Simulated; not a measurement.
W(CtBu)Me3 (C₈H₁₈W), 27 atoms. Hardware: 4 threads of Arm Neoverse V2 on a shared host.

In the def2 sets W takes a core potential; there is no spin–orbit coupling. Correlated methods freeze 8 core orbitals; core or outer-core shells of W are correlated, in sets that lack core-valence functions.

How many basis functions does each of these runs have, and roughly what does it cost? RPA@PBE/def2-SVP, charge 0 singlet, energy, from earlier orbitals; PBE0-D4/def2-SVP, charge 0 singlet, energy, from earlier orbitals; PBE0-D4/def2-TZVP, charge 0 singlet, energy, from earlier orbitals; r2SCANh-D4/def2-TZVP, charge -1 doublet at the geometry of the charge 0 singlet, energy, from earlier orbitals; r2SCANh-D4/def2-TZVP, charge 1 doublet at the geometry of the charge 0 singlet, energy, from earlier orbitals; PBE-D4/def2-SVP, charge 0 singlet, energy, from earlier orbitals; r2SCAN-D4/def2-TZVP, charge 0 triplet at the geometry of the charge 0 singlet, energy, from earlier orbitals; PBE0-D4/def2-TZVP, charge -1 doublet at the geometry of the charge 0 singlet, energy; r2SCAN-D4/def2-TZVP, charge 0 singlet, energy and forces, from earlier orbitals; MP2/def2-SVP, charge 0 singlet, energy, from earlier orbitals; HF/def2-TZVP, charge 0 singlet, energy, from earlier orbitals; r2SCANh-D4/def2-TZVP, charge 0 singlet, energy, from earlier orbitals.

Other jobs shared the machine, so times can vary by a factor of up to 3. A dash marks memory too small to be measured apart from the calling script's.

| run | functions | fitting or Cholesky vectors | wall time | peak host memory (GiB) |
| --- | --- | --- | --- | --- |
| PBE-D4/def2-SVP, charge 0 singlet, energy, from earlier orbitals | 234 | 2615 | 4.3 s | – |
| PBE0-D4/def2-SVP, charge 0 singlet, energy, from earlier orbitals | 234 | 2655 | 7 s | 1.1 |
| MP2/def2-SVP, charge 0 singlet, energy, from earlier orbitals | 234 | 2432 | 8 s | 0.79 |
| HF/def2-TZVP, charge 0 singlet, energy, from earlier orbitals | 396 | 3165 | 10 s | 2.1 |
| PBE0-D4/def2-TZVP, charge 0 singlet, energy, from earlier orbitals | 396 | 2632 | 15 s | 2 |
| RPA@PBE/def2-SVP, charge 0 singlet, energy, from earlier orbitals | 234 | 2432 | 16 s | 1 |
| r2SCAN-D4/def2-TZVP, charge 0 singlet, energy and forces, from earlier orbitals | 396 | 2556 | 18 s | 0.91 |
| r2SCANh-D4/def2-TZVP, charge 0 singlet, energy, from earlier orbitals | 396 | 2556 | 21 s | 2 |
| r2SCAN-D4/def2-TZVP, charge 0 triplet at the geometry of the charge 0 singlet, energy, from earlier orbitals | 396 | 2556 | 92 s | 2.6 |
| PBE0-D4/def2-TZVP, charge -1 doublet at the geometry of the charge 0 singlet, energy | 396 | 2632 | 2.8 min | 2.4 |
| r2SCANh-D4/def2-TZVP, charge -1 doublet at the geometry of the charge 0 singlet, energy, from earlier orbitals | 396 | 2556 | 5.1 min | 2.5 |
| r2SCANh-D4/def2-TZVP, charge 1 doublet at the geometry of the charge 0 singlet, energy, from earlier orbitals | 396 | 2556 | 5.5 min | 2.4 |
